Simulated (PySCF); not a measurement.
Ionisation energy of Pa⁸²⁺ by level of theory

Pa⁸²⁺ [He] 2s2 2p5 (2P) → Pa⁸³⁺ [He] 2s2 2p4 (3P), as a difference of total energies. Computed with PySCF 2.14 in an uncontracted even-tempered set (18 s from 68 bohr⁻², ratio 2.2; 13 p from 88 bohr⁻², ratio 2.2; 5 d from 340 bohr⁻², ratio 2.4; 5 f from 510 bohr⁻², ratio 2.4; 4 g from 760 bohr⁻², ratio 2.4), with the spin-free X2C one-electron Hamiltonian (Gaussian nucleus). Correlated levels: nothing frozen; virtual orbitals above 40 to 60 times the deepest correlated orbital energy dropped. The calculations carry no spin-orbit coupling.

| method | ionisation energy (eV) |
| --- | --- |
| UHF | 26184.3 |
| LDA | 26174.9 |
| PBE | 26182.5 |
| PBE0 | 26183.4 |
| r2SCAN | 26190.6 |
| M06-2X | 26183.6 |
| BLYP | 26184.5 |
| MP2 (all electrons) | 26186.3 |
| SCS-MP2 (all electrons) | 26186.3 |

Spin-orbit coupling is strong in these open shells (close to jj coupling). The scalar numbers leave it out and a first-order estimate fails, so it can dominate the gap to the real levels.

For this ion Breit and QED terms and the two-electron picture change, all absent here, outweigh the differences among the correlated methods.

For comparison: 25080 ± 170 eV (theoretical estimate listed by NIST; NIST Atomic Spectra Database, ionization energies).
